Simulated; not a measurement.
Consider the cleavage of the Si–Si bond: `OC(O)[SiH2][SiH3]` + `C#C[SeH]` → `C#C[Se][SiH3]` + `OC(O)[SiH3]`.

Isolated molecules relaxed with PBE0-D4/def2-TZVP; ΔE leaves out vibrations. CCSD(T)/CBS is the MP2 limit (def2-TZVPP, def2-QZVPP) plus CCSD(T) − MP2 in def2-TZVPP, frozen cores. DFT in def2-TZVPP. B3LYP here is the variant with VWN-RPA as its local correlation; programs differ in this. For Se outer-core shells are correlated without core-valence functions, which leaves a few kJ/mol of doubt a bond. Scalar relativity is left out up to krypton. One conformer a species, not always the lowest.

`OC(O)[SiH2][SiH3]`:

```xyz
13

O    -0.693    1.648    0.739
C     0.122    1.257   -0.342
O     1.203    2.130   -0.530
Si    0.830   -0.507   -0.102
Si   -0.942   -2.013    0.147
H    -0.162    1.609    1.543
H    -0.556    1.280   -1.206
H     0.852    3.006   -0.731
H     1.652   -0.477    1.142
H     1.695   -0.888   -1.251
H    -0.429   -3.409    0.207
H    -1.873   -1.904   -1.010
H    -1.698   -1.730    1.396
```

`C#C[SeH]`:

```xyz
5

C    -0.259   -0.675   -1.087
C    -0.021    0.120   -0.215
Se    0.335    1.429    1.002
H    -0.469   -1.386   -1.851
H     0.413    0.512    2.151
```

`C#C[Se][SiH3]`:

```xyz
8

C     2.175   -0.589    0.851
C     1.144   -0.959    0.350
Se   -0.404   -1.557   -0.410
Si   -1.342    0.534   -0.500
H     3.087   -0.265    1.295
H    -1.469    1.089    0.868
H    -0.511    1.423   -1.344
H    -2.679    0.324   -1.110
```

`OC(O)[SiH3]`:

```xyz
10

O     1.517    0.558   -0.179
C     0.318   -0.051   -0.583
O    -0.465    0.803   -1.384
Si   -0.605   -0.594    0.999
H     2.021    0.783   -0.968
H     0.515   -0.915   -1.231
H    -0.719    1.564   -0.851
H     0.263   -1.405    1.890
H    -1.799   -1.385    0.606
H    -1.046    0.643    1.700
```

| level | ΔE (eV) |
| --- | --- |
| PBE-D4 | -0.52 |
| PBE0-D4 | -0.56 |
| ωB97X-V | -0.60 |
| B3LYP | -0.61 |
| MP2/def2-TZVPP | -0.73 |
| CCSD(T)/def2-TZVPP | -0.61 |
| MP2/def2-QZVPP | -0.76 |
| MP2/CBS(def2) | -0.77 |

(1) What does CCSD(T)/CBS give? (Best estimate.)

Largest T1 diagnostic among the species: 0.013.

Results:

(1) The calculation gave: -0.66 eV. The listed levels differ from it by 0.14, 0.10, 0.06, 0.05, -0.07, 0.05, -0.10, -0.11 eV.

From PBE to PBE0 (25 % exact exchange), in def2-TZVPP and without D4, ΔE moves by −0.04 eV.

CCSD(T)/CBS has its own doubt, a few kJ/mol and more with outer-core shells, so smaller differences from it don't rank the levels.

Wall-clock times of runs on species here (5 to 13 atoms): PBE-D4/def2-TZVPP single point (4 runs), 1.5 to 3.5 s each on 2 to 4 threads; PBE0-D4/def2-TZVPP single point (4 runs), 1.5 to 4.5 s each on 2 to 4 threads; wB97X-V/def2-TZVPP single point (4 runs), 3.7 to 11 s each on 2 to 4 threads; PBE0-D4/def2-TZVP relaxation (4 runs), 9 to 71 s each on 2 to 4 threads; CCSD(T)/def2-TZVPP single point (4 runs), 15 s to 5.5 min each on 2 to 4 threads; PBE0-D4/def2-TZVP vibrational analysis (3 runs), 39 s to 2.6 min each on 2 threads. They ran on various AMD EPYC and Arm Neoverse processors. The hosts were shared with other jobs. The program was a development build.
